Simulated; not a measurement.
Program: an electronic-structure code.

input.yaml

```yaml
crystal:
  periodic: [false, false, false]
  atoms:
    - { symbol: F, position_ang: [-0.266431, 0.17607, 2.247079] }
    - { symbol: B, position_ang: [0.305035, 0.750245, 1.190439] }
    - { symbol: B, position_ang: [0.914373, -0.159676, -0.103531] }
    - { symbol: F, position_ang: [2.096846, -0.739589, -0.245742] }
    - { symbol: Sb, position_ang: [-0.539494, -0.292548, -1.883264] }
    - { symbol: H, position_ang: [0.224582, 1.965099, 1.126059] }
    - { symbol: H, position_ang: [-1.858638, 0.190294, -0.89308] }
    - { symbol: H, position_ang: [-0.784072, -1.947095, -1.493659] }
magnetization:
  spin_polarized: true
  initial_magnetization: 1
basis:
  gaussian: { orbitals: def2-SVP }
hamiltonian:
  xc: r2scan
  dispersion: d4
neb:
  order_check: false
  images: 7
  f_tol: 0.03
  max_iterations: 8
  max_displacement: 0.5
  optimiser: fire
  final_atoms:
    - { symbol: F, position_ang: [0.10475562, -0.21584669, 2.39568818] }
    - { symbol: B, position_ang: [0.29998942, 0.56556244, 1.33403815] }
    - { symbol: B, position_ang: [0.88291264, -0.0865945, -0.12314369] }
    - { symbol: F, position_ang: [2.08377167, 0.0819644, -0.66105903] }
    - { symbol: Sb, position_ang: [-0.62072106, -1.34772502, -1.31354401] }
    - { symbol: H, position_ang: [-0.09938735, 1.71200567, 1.42508015] }
    - { symbol: H, position_ang: [-0.60837137, -0.18135075, -2.57215409] }
    - { symbol: H, position_ang: [-1.95074857, -0.58521554, -0.54060466] }
  initial_path:
    images:
      - { positions_ang: [[-0.266431, 0.17607, 2.247079], [0.305035, 0.750245, 1.190439], [0.914373, -0.159676, -0.103531], [2.096846, -0.739589, -0.245742], [-0.539494, -0.292548, -1.883264], [0.224582, 1.965099, 1.126059], [-1.858638, 0.190294, -0.89308], [-0.784072, -1.947095, -1.493659]] }
      - { positions_ang: [[-0.36638512, 0.12642722, 2.21271372], [0.31856563, 0.71039987, 1.2358058], [0.85076419, -0.09961282, -0.12157697], [2.03445846, -0.37404059, -0.41690465], [-0.54025446, -0.59864708, -1.69831539], [0.42159679, 1.83761737, 1.31137558], [-1.53842588, -0.00195302, -1.3256725], [-1.08811861, -1.65739096, -1.25312459]] }
      - { positions_ang: [[-0.46633924, 0.07678444, 2.17834844], [0.33209625, 0.67055474, 1.28117259], [0.78715538, -0.03954963, -0.13962294], [1.97207092, -0.00849218, -0.58806729], [-0.54101492, -0.90474615, -1.51336678], [0.61861159, 1.71013575, 1.49669216], [-1.21821376, -0.19420005, -1.758265], [-1.39216522, -1.36768692, -1.01259018]] }
      - { positions_ang: [[-0.56629336, 0.02714166, 2.14398317], [0.34562688, 0.6307096, 1.32653939], [0.72354656, 0.02051355, -0.15766892], [1.90968338, 0.35705624, -0.75922994], [-0.54177537, -1.21084523, -1.32841817], [0.81562638, 1.58265412, 1.68200874], [-0.89800165, -0.38644707, -2.1908575], [-1.69621183, -1.07798288, -0.77205577]] }
      - { positions_ang: [[-0.66624748, -0.02250112, 2.10961789], [0.35915751, 0.59086447, 1.37190619], [0.65993775, 0.08057673, -0.17571489], [1.84729584, 0.72260465, -0.93039258], [-0.54253583, -1.5169443, -1.14346956], [1.01264118, 1.45517249, 1.86732532], [-0.57778953, -0.57869409, -2.62345], [-2.00025844, -0.78827884, -0.53152136]] }
      - { positions_ang: [[-0.4734967, -0.07083751, 2.18113546], [0.34436549, 0.58453896, 1.36243918], [0.71568147, 0.03878392, -0.16257209], [1.9064148, 0.56244459, -0.86305919], [-0.56208214, -1.47463948, -1.18598817], [0.73463405, 1.51938079, 1.75676403], [-0.58543499, -0.47935826, -2.61062603], [-1.98788097, -0.73751301, -0.53379219]] }
      - { positions_ang: [[-0.28074593, -0.11917391, 2.25265304], [0.32957346, 0.57821346, 1.35297217], [0.77142519, -0.00300888, -0.14942929], [1.96553375, 0.40228453, -0.7957258], [-0.58162844, -1.43233466, -1.22850678], [0.45662691, 1.58358908, 1.64620274], [-0.59308045, -0.38002242, -2.59780205], [-1.9755035, -0.68674719, -0.53606301]] }
      - { positions_ang: [[-0.08799516, -0.1675103, 2.32417061], [0.31478144, 0.57188795, 1.34350516], [0.82716892, -0.04480169, -0.13628649], [2.02465271, 0.24212447, -0.72839241], [-0.60117475, -1.39002984, -1.2710254], [0.17861978, 1.64779737, 1.53564144], [-0.60072591, -0.28068659, -2.58497807], [-1.96312603, -0.63598137, -0.53833384]] }
      - { positions_ang: [[0.10475562, -0.21584669, 2.39568818], [0.29998942, 0.56556244, 1.33403815], [0.88291264, -0.0865945, -0.12314369], [2.08377167, 0.0819644, -0.66105903], [-0.62072106, -1.34772502, -1.31354401], [-0.09938735, 1.71200567, 1.42508015], [-0.60837137, -0.18135075, -2.57215409], [-1.95074857, -0.58521554, -0.54060466]] }
```

Command:

```bash
$ dft run input.yaml --threads 2 --pin off --max-ram 3072MiB --backend cpu --events-out ev --progress --plain --runs-dir out
```

Question: What does the program answer?

Answer: The program refused the input.

```
Error: a molecule whose nuclei and cores have a total charge of 54 cannot have a net charge of 0 together with 1 unpaired electrons
```

The r2SCAN-D4/def2-SVP path search behind this (8 atoms in its input) lasted 0.02 s of wall time on 2 threads of AMD EPYC 9R45 (Zen 5), with a peak memory of 0.053 GiB. The host was shared, so the time is rough. The program was a development build.
